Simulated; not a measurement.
All-electron atom: the indium ion In+ in [Kr] 4d10 5s2. Calculated with a radial shooting solver on a logarithmic mesh with Libxc functionals: scalar-relativistic Kohn-Sham, BLYP, spin-unpolarised, spherical densities, finite nucleus; Fermi nuclear charge, rms radius 4.6156 fm.

X-ray form factor f0, the Fourier transform of the density (f0(0) = 48):

| sin(theta)/lambda (1/angstrom) | f0 (electrons) |
|---|---|
| 0.05 | 47.271 |
| 0.1 | 45.314 |
| 0.15 | 42.634 |
| 0.2 | 39.697 |
| 0.25 | 36.786 |
| 0.3 | 34.036 |
| 0.4 | 29.232 |
| 0.5 | 25.442 |
| 0.6 | 22.577 |
| 0.8 | 18.729 |
| 1 | 16.021 |
| 1.25 | 13.073 |
| 1.5 | 10.501 |
| 2 | 7.101 |

Run time: the calculation behind this needed 0.16 s on one thread (processor not recorded).
